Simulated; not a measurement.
C₃H₆GeO, SMILES `C#C[CH](O)[GeH3]`. Total charge 0; spin multiplicity 1. All single points use the PBE0-D4/def2-TZVP geometry. It is one conformer, not always the lowest.

```xyz
11

C     2.356   -0.417   -0.275
C     1.315    0.016    0.143
C     0.027    0.518    0.572
O    -0.219    1.856    0.170
Ge   -1.420   -0.693   -0.089
H     3.286   -0.795   -0.628
H    -0.023    0.517    1.664
H     0.024    1.937   -0.757
H    -1.432   -0.590   -1.623
H    -1.152   -2.144    0.342
H    -2.761   -0.207    0.481
```

Task: What is the dipole moment at r2SCAN/def2-TZVPP? (Best estimate.)

Result: the program gave: 1.06 D, with components (0.37, -0.70, -0.71) D in this frame, pointing from negative to positive charge.

Task: And with PBE, B3LYP, ωB97M-V? (An estimate is asked.)

Result: Computed: PBE 1.01 D, B3LYP 1.13 D, ωB97M-V 1.17 D.

Task: Give the Mulliken charges with r2SCAN, PBE, ωB97M-V in def2-TZVPP. (An estimate is asked.)

Result: Computed: 
| atom | r2SCAN | PBE | ωB97M-V |
| --- | --- | --- | --- |
| C1 | 0.10 | 0.05 | 0.01 |
| C2 | -0.37 | -0.32 | -0.31 |
| C3 | -0.02 | -0.05 | -0.12 |
| O4 | -0.34 | -0.28 | -0.30 |
| Ge5 | 0.13 | 0.11 | 0.09 |
| H6 | 0.24 | 0.21 | 0.24 |
| H7 | 0.09 | 0.12 | 0.15 |
| H8 | 0.21 | 0.19 | 0.18 |
| H9 | -0.01 | -0.01 | 0.02 |
| H10 | -0.01 | -0.01 | 0.02 |
| H11 | -0.01 | -0.01 | 0.02 |

B3LYP here is the variant with VWN-RPA as its local correlation; programs differ in this.

Wall-clock times of runs on this molecule (11 atoms): PBE0-D4/def2-TZVPP single point, 3.4 s; wB97M-V/def2-TZVPP single point, 13 s; PBE0-D4/def2-TZVP relaxation, 44 s. They ran on 4 threads of Arm Neoverse V1. The hosts were shared with other jobs. The program was a development build.
